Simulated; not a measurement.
Results of a calculation; reference values are marked as such.
All-electron atom: the radium ion Ra2+ in [Xe] 4f14 5d10 6s1 6p6 5f1 (not the ground configuration).

Level of theory: Dirac Kohn-Sham, PBEsol, spin-unpolarised, spherical densities, finite nucleus; open shells fill j = l - 1/2 first; Fermi nuclear charge, rms radius 5.7211 fm (a radial shooting solver on a logarithmic mesh with Libxc functionals).

Energy parts (hartree):
total: -25030.3832
kinetic: 29945.7542
electron-nucleus: -63946.7545
Hartree: 9405.3611
exchange-correlation: -434.7439

Orbitals (lengths in bohr, moments of r in powers of bohr; r(max) is where P^2 peaks; r(90%) holds 90 % of the orbital's charge):
| orbital | occ. | eigenvalue (hartree) | r(90%) | <r^2> | r(max) | small-component weight |
|---|---|---|---|---|---|---|
| 1s1/2 | 2 | -3817.549 | 0.0269 | 0.0002966 | 0.008787 | 1.15e-01 |
| 2s1/2 | 2 | -701.3635 | 0.0954 | 0.004401 | 0.05192 | 2.68e-02 |
| 2p1/2 | 2 | -675.9026 | 0.0829 | 0.003057 | 0.03743 | 2.70e-02 |
| 2p3/2 | 4 | -562.9573 | 0.0957 | 0.004227 | 0.04586 | 2.32e-02 |
| 3s1/2 | 2 | -174.3230 | 0.232 | 0.02846 | 0.1463 | 9.14e-03 |
| 3p1/2 | 2 | -162.6396 | 0.224 | 0.02566 | 0.1357 | 9.10e-03 |
| 3p3/2 | 4 | -136.9331 | 0.248 | 0.03186 | 0.1525 | 7.99e-03 |
| 3d3/2 | 4 | -117.9127 | 0.223 | 0.02405 | 0.1177 | 7.88e-03 |
| 3d5/2 | 6 | -112.5791 | 0.229 | 0.02571 | 0.1222 | 7.60e-03 |
| 4s1/2 | 2 | -43.12787 | 0.493 | 0.1336 | 0.3266 | 3.25e-03 |
| 4p1/2 | 2 | -37.91769 | 0.498 | 0.1340 | 0.3229 | 3.16e-03 |
| 4p3/2 | 4 | -31.36989 | 0.548 | 0.1629 | 0.3562 | 2.73e-03 |
| 4d3/2 | 4 | -22.92628 | 0.561 | 0.1648 | 0.3450 | 2.52e-03 |
| 4d5/2 | 6 | -21.70952 | 0.577 | 0.1742 | 0.3548 | 2.42e-03 |
| 4f5/2 | 6 | -10.65269 | 0.602 | 0.1749 | 0.3058 | 2.07e-03 |
| 4f7/2 | 8 | -10.35014 | 0.610 | 0.1799 | 0.3101 | 2.03e-03 |
| 5s1/2 | 2 | -9.36651 | 1.04 | 0.6000 | 0.6898 | 9.85e-04 |
| 5p1/2 | 2 | -7.42382 | 1.10 | 0.6626 | 0.7139 | 8.95e-04 |
| 5p3/2 | 4 | -5.98340 | 1.21 | 0.8103 | 0.7867 | 7.54e-04 |
| 5d3/2 | 4 | -3.15624 | 1.43 | 1.091 | 0.8678 | 5.68e-04 |
| 5d5/2 | 6 | -2.95161 | 1.48 | 1.161 | 0.8931 | 5.37e-04 |
| 5f5/2 | 1 | -0.34134 | 3.70 | 5.997 | 1.396 | 1.42e-04 |
| 5f7/2 | 0 | -0.32995 | 3.83 | 6.420 | 1.437 | 1.34e-04 |
| 6s1/2 | 1 | -1.77046 | 2.37 | 3.102 | 1.517 | 2.21e-04 |
| 6p1/2 | 2 | -1.24912 | 2.71 | 3.985 | 1.680 | 1.71e-04 |
| 6p3/2 | 4 | -1.03179 | 3.04 | 5.009 | 1.880 | 1.36e-04 |
| 6d3/2 | 0 | -0.45855 | 4.56 | 10.70 | 2.582 | 6.38e-05 |
| 6d5/2 | 0 | -0.44137 | 4.70 | 11.41 | 2.669 | 6.00e-05 |
| 7s1/2 | 0 | -0.47431 | 5.55 | 16.98 | 3.572 | 4.51e-05 |
| 7p1/2 | 0 | -0.35479 | 6.58 | 23.86 | 4.236 | 3.26e-05 |
| 7p3/2 | 0 | -0.31886 | 7.19 | 28.68 | 4.691 | 2.76e-05 |

The highest occupied level is 5f5/2 at -9.288 eV. The configuration is held as typed, so some empty levels lie below it. The density falls to 0.001 e/bohr^3 at r = 4.05 bohr.

Timing: the run behind this took 0.3 s of wall time on one thread (processor not recorded).
